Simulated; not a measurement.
Someone proposes this structure and relaxes it. C6H6S (intended: SMILES S1C=CC=CC=C1), flat, all ring bonds of one length, slightly longer.

```xyz
13

S      0.0000    -2.0526     0.0000
C      1.4297    -1.3641     0.0000
C      1.7828     0.1829     0.0000
C      0.7934     1.4235     0.0000
C     -0.7934     1.4235     0.0000
C     -1.7828     0.1829     0.0000
C     -1.4297    -1.3641     0.0000
H      2.2758    -2.0389     0.0000
H      2.8382     0.4238     0.0000
H      1.2632     2.3991     0.0000
H     -1.2632     2.3991     0.0000
H     -2.8382     0.4238     0.0000
H     -2.2758    -2.0389     0.0000
```
Charge 0, spin multiplicity 1.

Level of theory: PBE0-D3(BJ)/def2-TZVP, restricted.

After 7 energy evaluations the energy has fallen by 77.7 kcal/mol and the atoms are joined as intended, but the double bonds are not where they were drawn: C3–C4, C5–C6 and both C–S bonds are short, a bond-shifted form of thiepine of the thiocarbonyl ylide type. The end point (C2v): first-order saddle, 130i cm⁻¹. The lowest imaginary mode moves mainly H11, H10, H8, H13, H9. The symmetry of the start probably held the run here.
Pushed off the saddle, the structure relaxes by a further 2.43 kcal/mol and now the bonds are those of the previous point (now against before: another conformation, C–C–C–C torsions 12/47° against 0°). The end point (C2): minimum.

Final geometry:
Bond lengths (Å): S1–C2 1.633, S1–C7 1.633, C2–C3 1.455, C2–H8 1.083, C3–C4 1.331, C3–H9 1.089, C4–C5 1.482, C4–H10 1.087, C5–C6 1.331, C5–H11 1.087, C6–C7 1.455, C6–H12 1.089, C7–H13 1.083; angles (°): C2–S1–C7 114.0, S1–C2–C3 126.0, S1–C2–H8 111.5, C3–C2–H8 120.0, C2–C3–C4 127.0, C2–C3–H9 114.3, C4–C3–H9 118.4, C3–C4–C5 126.4, C3–C4–H10 117.9, C5–C4–H10 115.7, C4–C5–C6 126.4, C4–C5–H11 115.7, C6–C5–H11 117.9, C5–C6–C7 127.0, C5–C6–H12 118.4, C7–C6–H12 114.3, S1–C7–C6 126.0, S1–C7–H13 111.5, C6–C7–H13 120.0.

Another start of this set ends 35.5 kcal/mol lower at this level (same connectivity, but it is thiepine with its three C=C bonds as drawn; that end against this one: C–S 1.76 against 1.63 Å; C–C 1.34/1.35/1.44 against 1.33/1.46/1.48 Å; sorted bond angles differing by up to 16°; C–C–S–C torsions 61° against 25°; Cs). Bonds are judged by distance (1.2 times the sum of covalent radii, 1.32 for bridging hydrogen, 1.5 where pieces are held stiffly; atoms across a flat four-ring of two O, N, S or halogen bridges, and doubly bridged s-block atoms, are not joined).
